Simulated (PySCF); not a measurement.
## How the electrostatic solvation energy scales with the dielectric constant

System: water (H₂O), singlet, at a GFN2-xTB geometry. Level: PBE/6-31+G* (PySCF). Sums are taken with unrounded values, so a last digit can differ.

IEF-PCM at a fixed geometry gives E(solvent) - E(gas) = -7.28 kcal/mol in acetonitrile (ε = 35.688). Other solvents: methanol (ε = 32.613), dichloromethane (ε = 8.93), toluene (ε = 2.3741).

**Question.** Estimate the other solvents by scaling with f(ε) = (ε - 1)/(2ε + 1) (Onsager, for a dipole).

**Answer.** f = 0.4793 for acetonitrile; each estimate is -7.28 × f(ε)/0.4793.
| solvent | f(ε) | estimate (kcal/mol) | IEF-PCM run (kcal/mol) |
|---|---|---|---|
| methanol | 0.4774 | -7.25 | -7.24 |
| dichloromethane | 0.4205 | -6.38 | -6.32 |
| toluene | 0.2390 | -3.63 | -3.49 |
The scaling leaves out higher multipoles, the cavity's shape and the solute's polarisation. Cavity and dispersion terms are in neither column.
